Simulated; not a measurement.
`BNCC` + `N[SiH2]N` → `CN[SiH2]N` + `BNC`  (substitution at a C–C bond)

Computed with an electronic-structure code on PBE0-D4/def2-TZVP structures; ΔE is electronic, products minus reactants. CCSD(T)/CBS is the MP2 limit (def2-TZVPP, def2-QZVPP) plus CCSD(T) − MP2 in def2-TZVPP, frozen cores. This one scheme is used for every species. Functionals use def2-TZVPP. B3LYP here is the variant with VWN-RPA as its local correlation; programs differ in this. HSE06 is defined as in plane-wave codes. One conformer a species, not always the lowest.

```
             level  ΔE (kcal/mol)  difference from CCSD(T)/CBS
       LDA (SPW92)           11.0                         -0.9
            PBE-D4           10.7                         -1.2
         revPBE-D4           10.5                         -1.4
           BLYP-D4           10.2                         -1.7
         r2SCAN-D4           11.6                         -0.3
            B97M-V           11.7                         -0.2
           PBE0-D4           11.0                         -0.9
        r2SCANh-D4           11.6                         -0.3
        r2SCAN0-D4           11.7                         -0.2
          HSE06-D4           11.0                         -0.9
          BHLYP-D4           10.8                         -1.1
           ωB97X-V           11.0                         -0.9
           ωB97M-V           11.4                         -0.5
          PBE-QIDH           11.7                         -0.2
               PBE           10.7                         -1.2
            revPBE           10.6                         -1.3
              BLYP           10.3                         -1.6
            r2SCAN           11.6                         -0.3
              PBE0           11.1                         -0.8
             B3LYP           10.6                         -1.3
           r2SCANh           11.6                         -0.3
             HSE06           11.1                         -0.8
             BHLYP           11.0                         -0.9
         CAM-B3LYP           10.9                         -1.0
           LC-ωPBE           11.2                         -0.7
RPA@PBE/def2-TZVPP           10.6                         -1.3
      MP2/def2-SVP           10.6                         -1.3
     CCSD/def2-SVP            9.7                         -2.2
  CCSD(T)/def2-SVP            9.8                         -2.1
     HF/def2-TZVPP           10.9                         -1.0
    MP2/def2-TZVPP           12.2                          0.3
SCS-MP2/def2-TZVPP           11.5                         -0.4
   CCSD/def2-TZVPP           11.5                         -0.4
CCSD(T)/def2-TZVPP           11.6                         -0.3
     HF/def2-QZVPP           10.9                         -1.0
    MP2/def2-QZVPP           12.4                          0.5
SCS-MP2/def2-QZVPP           11.8                         -0.1
      HF/CBS(def2)           10.9                         -1.0
     MP2/CBS(def2)           12.6                          0.7
    CCSD/CBS(def2)           11.9                          0.0
       CCSD(T)/CBS           11.9                            0
```

Largest T1 diagnostic among the species: 0.012.

At CCSD(T), def2-SVP lies −2.2 kcal/mol from the extrapolated value and def2-TZVPP −0.4 kcal/mol. Leaving LDA and LC-ωPBE aside and taking each functional with its dispersion term where it has one, the values spread over 1.6 kcal/mol, from BLYP-D4 to B97M-V.

CCSD(T)/CBS has its own doubt, a few kJ/mol and more with outer-core shells, so smaller differences from it don't rank the levels.

Wall times of runs on species here (9 to 12 atoms): revPBE-D4/def2-TZVPP single point (4 runs), 0.75 to 2.7 s each on 2 to 4 threads; PBE0-D4/def2-TZVPP single point (4 runs), 0.85 to 3.3 s each on 2 to 4 threads; r2SCAN-D4/def2-TZVPP single point (4 runs), 1.5 to 6.5 s each on 2 to 4 threads; wB97X-V/def2-TZVPP single point (4 runs), 2.5 to 10 s each on 2 to 4 threads; CCSD(T)/def2-QZVPP single point, 12 s on one NVIDIA H100 GPU, with 2 threads; PBE0-D4/def2-TZVP vibrational analysis (4 runs), 28 s to 2.9 min each on 2 to 4 threads. They ran on various AMD EPYC and Arm Neoverse processors (where recorded). Some hosts and some GPUs were shared, so the times are rough. The program was a development build.
